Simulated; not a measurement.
Relaxation path of Be2Cl4 (start arrangement: direct bond, ends eclipsed). Calculation: PBE0-D3(BJ)/def2-TZVP, restricted.

```xyz
6

Be     0.0000     0.0000    -0.9600
Be     0.0000     0.0000     0.9600
Cl     1.7147     0.0000    -1.9500
Cl    -1.7147     0.0000    -1.9500
Cl     1.7147     0.0000     1.9500
Cl    -1.7147     0.0000     1.9500
```
Charge 0, spin multiplicity 1.

Energy above the end point at the optimiser's evaluations (trial steps that it rejected included):

```csv
evaluation,kcal/mol
1,91.70
2,45.75
3,18.29
4,8.26
5,2.69
6,0.48
7,0.00
8,0.00
```

Distances along the way (Å):

| evaluation | Cl3–Cl5 | Be1–Be2 |
|---|---|---|
| 1 | 3.90 | 1.92 |
| 2 | 3.55 | 2.22 |
| 3 | 3.49 | 2.61 |
| 5 | 3.67 | 3.40 |
| 6 | 3.86 | 3.80 |
| 8 | 4.15 | 4.21 |

Outcome: it ends as separated BeCl2 + BeCl2 (closest contact Cl3···Cl5 4.1 Å), SMILES [Cl][Be][Cl].[Cl][Be][Cl]; probably a shallow saddle point (31i cm⁻¹, 12i cm⁻¹) (D2h). Distances between the pieces and their soft modes are only loosely converged. Another start of this set ends 27.7 kcal/mol lower at this level (planar, 6 bonds (2 Be with 3 neighbours, 2 Cl with 1 neighbour, 2 Cl with 2 neighbours); D2h).
